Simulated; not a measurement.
A set of 12 reactions (ligand exchange), with CCSD(T)/CBS values in kJ/mol:

```csv
reaction,ΔE
`C[O][Ge][OH]` + HBr → `[OH][Ge][Br]` + CH₃OH,-44.5
`[F][Ga]([SH])[Cl]` + `CCO` → `CC[O][Ga]([F])[Cl]` + H₂S,36.7
`BO[SiH](N)[SiH3]` + `[OH][Al]([SH])[Cl]` → `[SiH3][O][Al]([SH])[Cl]` + `BO[SiH2]N`,-114.3
`BC(=C)O[SiH2]F` + `N[Si](F)(Cl)Cl` → `F[SiH2]N[Si](F)(Cl)Cl` + `BC(=C)O`,25.4
`B[SiH2]C` + `[SH][SbH2]` → `C[SiH2][S][SbH2]` + BH₃,-89.5
`B[SiH2]C` + `BO` → `BOB` + `C[SiH3]`,-134.9
`[CH3][Ga]([CH3])[BH]Cl` + `OCS` → `SCOBCl` + `[CH3][GaH][CH3]`,-160.5
`O[Si@H](F)N[Si@H](O)Cl` + HCl → `O[Si@@H](Cl)N[Si@@H](O)Cl` + H–F,51.6
`C=C([SiH3])SC` + `OC[TeH]` → `[SiH3]OC[TeH]` + `C=CSC`,-82.8
`C[SiH2][SiH2][AlH2]` + HCl → `C[SiH2][SiH2]Cl` + `[AlH3]`,-76.2
`O=BO` + HCl → `O=BCl` + H₂O,24.8
`CO[SiH2][S][GeH3]` + `[OH][GeH3]` → `CO[SiH2][O][GeH3]` + `[SH][GeH3]`,-51.7
```

Computed with an electronic-structure code on PBE0-D4/def2-TZVP structures; ΔE is electronic, products minus reactants. CCSD(T)/CBS is the MP2 limit (def2-TZVPP, def2-QZVPP) plus CCSD(T) − MP2 in def2-TZVPP, frozen cores. Small cases extrapolate CCSD(T) itself. Functionals use def2-TZVPP. def2 core potentials past Kr. For Br, Ga, Ge, Sb, Te outer-core shells are correlated without core-valence functions, which leaves a few kJ/mol of doubt a bond. Scalar relativity is left out up to krypton. One conformer a species, not always the lowest.

(1) Give the mean, mean absolute and largest difference (level minus CCSD(T)/CBS, kJ/mol) for: PBE-D4, r2SCAN-D4, PBE0-D4, ωB97X-V, ωB97M-V, B2PLYP, PBE, r2SCAN, PBE0, MP2/def2-QZVPP, SCS-MP2/def2-QZVPP, HF/CBS(def2), MP2/CBS(def2), CCSD/CBS(def2). (Estimate.)

The largest T1 diagnostic in the set is 0.016, for `O=BCl` (customary mark 0.02).

CCSD(T)/CBS is a level of theory with its own doubt, and the functionals carry their triple-zeta basis error, so these figures describe this set and don't rank the functionals.

Answers

(1) Computed: 
| level | mean | mean absolute | largest |
| --- | --- | --- | --- |
| PBE-D4 | 7.4 | 11.1 | 30.4 |
| r2SCAN-D4 | 1.8 | 3.8 | 8.3 |
| PBE0-D4 | 4.5 | 7.9 | 19.3 |
| ωB97X-V | 0.5 | 2.8 | -7.0 |
| ωB97M-V | -1.1 | 3.0 | -9.7 |
| B2PLYP | -2.0 | 5.0 | -10.0 |
| PBE | 7.6 | 10.6 | 27.1 |
| r2SCAN | 1.9 | 3.9 | 8.2 |
| PBE0 | 4.7 | 7.6 | 16.4 |
| MP2/def2-QZVPP | -4.2 | 5.1 | -13.2 |
| SCS-MP2/def2-QZVPP | -5.0 | 6.1 | -14.7 |
| HF/CBS(def2) | -9.8 | 17.7 | -39.6 |
| MP2/CBS(def2) | -4.2 | 5.4 | -14.9 |
| CCSD/CBS(def2) | -0.7 | 2.5 | -5.1 |

Wall-clock times of runs on species here (2 to 13 atoms): PBE-D4/def2-TZVPP single point (45 runs), 0.2 to 13 s each on 2 to 4 threads, plus one NVIDIA H100 GPU for 5 of the runs; B97M-V/def2-TZVPP single point (33 runs), 0.45 to 30 s each on 2 to 4 threads, plus one NVIDIA H100 GPU for one of the runs; CCSD(T)/def2-TZVPP single point (45 runs), 0.25 s to 6.2 min each on 2 to 4 threads, plus one NVIDIA H100 GPU for 9 of the runs; PBE0-D4/def2-TZVP vibrational analysis (33 runs), 0.8 s to 7.8 min each on 2 to 4 threads, plus one NVIDIA H100 GPU for 2 of the runs. They ran on various AMD EPYC, Arm Neoverse and Intel Xeon processors (where recorded). Some hosts and some GPUs were shared, and the program was a development build.
